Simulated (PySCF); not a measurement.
A species of formula C3H8GeSi has this rotational fingerprint, computed with PBE0-D3(BJ)/def2-SVP geometry optimisation, gas phase (PySCF 2.14.0):

| Item | Value |
| --- | --- |
| Rotational constants | A = 8779, B = 749.9, C = 705.9 MHz |
| Dipole components | \|μa\| = 0.98 D, \|μb\| = 0.65 D, \|μc\| = 0.00 D |
| Inertial defect | -15.55 u·Å² |
| κ | -0.99 |

Question: Which candidate fits, each taken in the one conformer that was computed?
A. `[CH3][GeH2][C]#C[SiH3]`
B. `C[SiH2]C#[C][GeH3]`
C. `[CH:1]#[C:2][GeH2:3][CH2:4][SiH3:5]` with C2–Ge3–C4–Si5 60°

Answer: A. It is [CH3][GeH2][C]#C[SiH3], a near-prolate asymmetric top. The candidates at the same level (rigid rotor, commonest isotopes):

```json
{"SMILES": "C[SiH2]C#[C][GeH3]", "A (MHz)": "10716", "B (MHz)": "618.4", "C (MHz)": "595.4", "μa (D)": "0.06", "μb (D)": "0.76", "μc (D)": "0.00", "Δ (u·Å²)": "-15.51", "point group": "Cs", "rotor": "near-prolate asymmetric top"}
{"SMILES": "[CH3][GeH2][C]#C[SiH3]", "A (MHz)": "8779", "B (MHz)": "749.9", "C (MHz)": "705.9", "μa (D)": "0.98", "μb (D)": "0.65", "μc (D)": "0.00", "Δ (u·Å²)": "-15.55", "point group": "near Cs", "rotor": "near-prolate asymmetric top"}
{"SMILES": "C#[C][GeH2][CH2][SiH3]", "A (MHz)": "3243", "B (MHz)": "1596", "C (MHz)": "1149", "μa (D)": "0.10", "μb (D)": "0.36", "μc (D)": "0.62", "Δ (u·Å²)": "-32.65", "point group": "C1", "rotor": "asymmetric top"}
```

`C#[C][GeH2][CH2][SiH3]` has B 113 % too high; `C[SiH2]C#[C][GeH3]` has A 22 % too high. No structure here is proved a minimum.

Run times: 3 timed runs behind this (PBE0-D3(BJ)/def2-SVP geometry optimisation; inputs of 13 atoms) took 52 to 88 s of wall time each, on one thread of Arm Neoverse V1 or Arm Neoverse V2 (where recorded). Some hosts were shared with other jobs.
